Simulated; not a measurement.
Gas-phase electronic energies from the program, PBE0-D4/def2-TZVP geometries. CCSD(T)/CBS adds triple-zeta CCSD(T) − MP2 to the extrapolated MP2 energy (def2 sets, frozen cores). This one scheme is used for every species. Elements past krypton have def2 core potentials. For Sn outer-core shells are correlated without core-valence functions, which leaves a few kJ/mol of doubt a bond. Each species was taken in one conformer, which may not be the lowest.

`CC(C)N` + `[OH][Sn][Cl]` → `CC(C)[O][Sn][Cl]` + NH₃  (substitution at a C–N bond)

```
             level  ΔE (kcal/mol)
    MP2/def2-TZVPP           -1.1
SCS-MP2/def2-TZVPP           -0.8
CCSD(T)/def2-TZVPP           -1.2
      HF/CBS(def2)            1.2
```

Question: What does CCSD(T)/CBS give? (Best estimate.)

Answer: Computed: -1.2 kcal/mol. The listed levels differ from it by 0.1, 0.4, 0.0, 2.4 kcal/mol.

Largest T1 diagnostic among the species: 0.017.

In def2-TZVPP, CCSD(T) changes the Hartree–Fock value by −2.2 kcal/mol (the triples alone add −0.7 kcal/mol) and MP2 changes it by −2.1 kcal/mol. The D4 term adds −3.0 kcal/mol with B3LYP and −1.8 kcal/mol with PBE0; it sums over pairs of atoms, weighted by their polarisabilities, and B3LYP, whose exchange is more repulsive, gets the larger term.

B3LYP here is the variant with VWN-RPA as its local correlation; programs differ in this.

CCSD(T)/CBS has its own doubt, a few kJ/mol and more with outer-core shells, so smaller differences from it don't rank the levels.

Wall times of runs on species here (4 to 13 atoms): PBE0-D4/def2-TZVPP single point (4 runs), 0.46 to 2.9 s each on 2 to 4 threads, plus one NVIDIA H100 GPU for one of the runs; PBE0-D4/def2-TZVP vibrational analysis (3 runs), 7.5 s to 1.7 min each on 2 to 4 threads. They ran on AMD EPYC 7R13 or Arm Neoverse V2. The hosts and some GPUs were shared with other jobs. The program was a development build.
